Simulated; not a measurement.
Reactions of CH₆BPSi, SMILES `PB1C[SiH2]1`.

Computed with an electronic-structure code on PBE0-D4/def2-TZVP structures; ΔE is electronic, products minus reactants. CCSD(T)/CBS is the MP2 limit (def2-TZVPP, def2-QZVPP) plus CCSD(T) − MP2 in def2-TZVPP, frozen cores. This one scheme is used for every species, atoms too. Open shells (•) are unrestricted, without spin–orbit coupling. Spin–orbit coupling would lower the free atoms: a little for B, C, Si. Elements past krypton have def2 core potentials. For I, Se outer-core shells are correlated without core-valence functions, so the limit isn't a true one: a few kJ/mol of doubt a bond, and 10 to 20 or more in all where bonds break to atoms. Scalar relativity is left out up to krypton. One conformer a species, not always the lowest.

(1) Order these by ΔE at CCSD(T)/CBS, lowest first. (An estimate is asked.)
A. `PB1C[SiH2]1` + `C[SiH2]O` → `C[SiH2]OP` + `B1C[SiH2]1`
B. `PB1C[SiH2]1` + H₂Se → `P[SeH]` + `B1C[SiH2]1`
C. `PB1C[SiH2]1` → B• + C• + 6 H• + P• + Si•
D. `PB1C[SiH2]1` + NH₃ → `NB1C[SiH2]1` + PH₃
E. `PB1C[SiH2]1` + `PBS` → `PBSP` + `B1C[SiH2]1`
F. `PB1C[SiH2]1` + HI → `IB1C[SiH2]1` + PH₃
G. `PB1C[SiH2]1` + `N=C(F)F` → `FC(F)=NP` + `B1C[SiH2]1`

Largest T1 diagnostic: 0.017, for `PB1C[SiH2]1`.

Answers

(1) D (-22.0 kcal/mol), F (-10.4 kcal/mol), B (+3.4 kcal/mol), E (+6.6 kcal/mol), A (+10.0 kcal/mol), G (+13.8 kcal/mol), C (+771.6 kcal/mol).

Wall-clock times of runs on species here (2 to 11 atoms): PBE0-D4/def2-TZVPP single point (15 runs), 0.35 to 7.5 s each on 2 to 4 threads; PBE0-D4/def2-TZVP vibrational analysis (14 runs), 3.6 s to 4.9 min each on 2 threads. They ran on various AMD EPYC, Arm Neoverse and Intel Xeon processors (where recorded). Some hosts were shared with other jobs. The program was a development build.
